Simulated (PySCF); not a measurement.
Atom-mapped SMILES (the numbers label the heavy atoms): `[Cl:1][C:2]([Cl:3])([Cl:4])[GeH3:5]`; H(Xn) means a hydrogen on atom n.

Geometry: PBE0-D3(BJ)/def2-SVP; GIAO shifts from PySCF 2.14, gas phase, non-relativistic, averaged over equivalent atoms.

At PBE0/pcSseg-1 (145 basis functions, 15 s wall time on 1 thread of an Arm Neoverse V1, shared host):
```json
{"atoms": "Cl1/Cl3/Cl4", "δ (ppm)": "442.5"}
{"atoms": "C2", "δ (ppm)": "111.6"}
{"atoms": "Ge5", "δ (ppm)": "-130.8"}
{"atoms": "H(Ge5)", "δ (ppm)": "4.65"}
```

Scale: 35Cl (σref 943.27) vs HCl; TMS for 13C (σref 184.41) and 1H (σref 31.27); 73Ge (σref 1330.28) against GeMe4 (reference shieldings calculated alike).

Estimate the result of repeating the calculation with PBE/pcSseg-2.

Results:


| atoms | δ at PBE/pcSseg-2 | change |
| --- | --- | --- |
| Cl1/Cl3/Cl4 | 480.5 | +38.0 |
| C2 | 124.1 | +12.5 |
| Ge5 | -136.4 | -5.6 |
| H(Ge5) | 4.75 | +0.10 |

Chemical shifts δ = σref − σ; HCl for 35Cl (σref 933.94); 13C (σref 179.39), 1H (σref 31.18) against TMS; GeMe4 for 73Ge (σref 1269.89), all at this level.

The largest change is at Cl1/Cl3/Cl4 (chlorine bonded to C). Cost: 270 basis functions, 45 s wall time on 1 thread of an Arm Neoverse V1, shared host.

Relativistic effects, spin–orbit coupling among them, are left out; they matter for Ge and for the light atoms bonded to it. Carbons that carry Cl, above all several Cl atoms, come out too deshielded, partly because spin–orbit coupling is missing.
